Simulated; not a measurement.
Born–Oppenheimer molecular dynamics of FGe₂H₅ (8 atoms, charge 0, multiplicity 1). It starts at the highest image of a converged band, a first-order saddle point between two minima.

These are results of RKS B3LYP/def2-SVP, not measurements.

```
ensemble                      : NVE (velocity Verlet)
time step                     : 0.5 fs
steps asked                   : 200
starting velocities drawn for : 100 K
seed                          : 6580
```

Frames 0.5 fs apart, positions in Å.

Velocities at 75 fs (Å/ps):

```
Ge 2.81 1.50 -0.26
H -1.51 50.94 -68.55
H -52.88 -22.43 74.55
Ge -0.37 -1.57 1.03
H -5.54 -21.53 0.15
H 0.67 12.42 -9.69
H -24.83 32.25 -20.24
F -4.88 -2.46 -1.70
```

```xyz
8
Properties=species:S:1:pos:R:3 time_fs=75 energy_less_start_eV=-0.998 T=1386
Ge -0.273 -0.156 0.446
H -1.775 -0.282 0.942
H 0.967 -0.269 1.382
Ge -1.008 1.875 -0.680
H -2.385 2.322 -1.165
H -0.317 2.951 0.169
H -0.080 1.778 -1.951
F -0.252 -1.645 -0.514
8
Properties=species:S:1:pos:R:3 time_fs=75.5 energy_less_start_eV=-0.963 T=1341
Ge -0.271 -0.155 0.446
H -1.774 -0.257 0.909
H 0.940 -0.280 1.419
Ge -1.008 1.874 -0.679
H -2.388 2.311 -1.164
H -0.317 2.958 0.164
H -0.093 1.795 -1.961
F -0.255 -1.646 -0.515
8
Properties=species:S:1:pos:R:3 time_fs=76 energy_less_start_eV=-0.928 T=1296
Ge -0.270 -0.155 0.446
H -1.773 -0.234 0.878
H 0.912 -0.290 1.456
Ge -1.008 1.873 -0.679
H -2.392 2.298 -1.163
H -0.317 2.965 0.160
H -0.107 1.812 -1.971
F -0.257 -1.647 -0.516
8
Properties=species:S:1:pos:R:3 time_fs=76.5 energy_less_start_eV=-0.894 T=1253
Ge -0.269 -0.154 0.445
H -1.771 -0.212 0.851
H 0.883 -0.300 1.492
Ge -1.008 1.873 -0.678
H -2.397 2.285 -1.161
H -0.318 2.973 0.156
H -0.122 1.831 -1.981
F -0.259 -1.648 -0.516
8
Properties=species:S:1:pos:R:3 time_fs=77 energy_less_start_eV=-0.862 T=1211
Ge -0.268 -0.153 0.445
H -1.768 -0.192 0.826
H 0.853 -0.309 1.527
Ge -1.008 1.872 -0.678
H -2.402 2.271 -1.158
H -0.320 2.982 0.152
H -0.137 1.849 -1.990
F -0.262 -1.649 -0.517
8
Properties=species:S:1:pos:R:3 time_fs=77.5 energy_less_start_eV=-0.833 T=1174
Ge -0.266 -0.153 0.445
H -1.765 -0.173 0.804
H 0.822 -0.318 1.561
Ge -1.008 1.871 -0.678
H -2.409 2.256 -1.154
H -0.322 2.991 0.148
H -0.153 1.869 -1.999
F -0.264 -1.650 -0.518
8
Properties=species:S:1:pos:R:3 time_fs=78 energy_less_start_eV=-0.807 T=1141
Ge -0.265 -0.152 0.445
H -1.763 -0.156 0.785
H 0.791 -0.327 1.594
Ge -1.007 1.871 -0.677
H -2.416 2.240 -1.148
H -0.325 3.001 0.145
H -0.170 1.889 -2.009
F -0.266 -1.651 -0.519
8
Properties=species:S:1:pos:R:3 time_fs=78.5 energy_less_start_eV=-0.786 T=1113
Ge -0.264 -0.151 0.445
H -1.761 -0.142 0.770
H 0.758 -0.335 1.626
Ge -1.007 1.870 -0.677
H -2.424 2.223 -1.142
H -0.329 3.010 0.142
H -0.187 1.909 -2.017
F -0.268 -1.652 -0.520
8
Properties=species:S:1:pos:R:3 time_fs=79 energy_less_start_eV=-0.770 T=1093
Ge -0.263 -0.151 0.445
H -1.761 -0.129 0.757
H 0.724 -0.342 1.657
Ge -1.007 1.869 -0.677
H -2.433 2.204 -1.135
H -0.334 3.020 0.139
H -0.204 1.930 -2.026
F -0.270 -1.653 -0.521
8
Properties=species:S:1:pos:R:3 time_fs=79.5 energy_less_start_eV=-0.760 T=1080
Ge -0.262 -0.150 0.445
H -1.761 -0.118 0.748
H 0.690 -0.349 1.686
Ge -1.006 1.869 -0.677
H -2.442 2.185 -1.126
H -0.340 3.030 0.136
H -0.223 1.951 -2.034
F -0.272 -1.653 -0.522
8
Properties=species:S:1:pos:R:3 time_fs=80 energy_less_start_eV=-0.756 T=1074
Ge -0.261 -0.150 0.444
H -1.762 -0.109 0.742
H 0.654 -0.355 1.713
Ge -1.006 1.868 -0.677
H -2.452 2.165 -1.115
H -0.348 3.039 0.133
H -0.241 1.972 -2.042
F -0.274 -1.654 -0.522
8
Properties=species:S:1:pos:R:3 time_fs=80.5 energy_less_start_eV=-0.757 T=1076
Ge -0.260 -0.149 0.444
H -1.765 -0.102 0.739
H 0.618 -0.361 1.739
Ge -1.005 1.868 -0.677
H -2.463 2.143 -1.104
H -0.356 3.048 0.130
H -0.260 1.994 -2.050
F -0.275 -1.654 -0.523
```

Of the whole run (100 fs, mean temperature of the second half 1297 K): The conserved energy stayed within 0.069 meV per atom of its start (net change -0.042 meV per atom), so the integration is sound. The kinetic energy rose, since the run started high on the potential surface and went downhill. A run of 0.1 ps of so small a system gives no equilibrium averages. The orbitals stay closed-shell, which can raise the energy where a bond breaks towards radicals; this wasn't checked here.

The run took 7.1 min on 2 threads of Arm Neoverse V2 (shared host), peak memory 0.24 GiB.
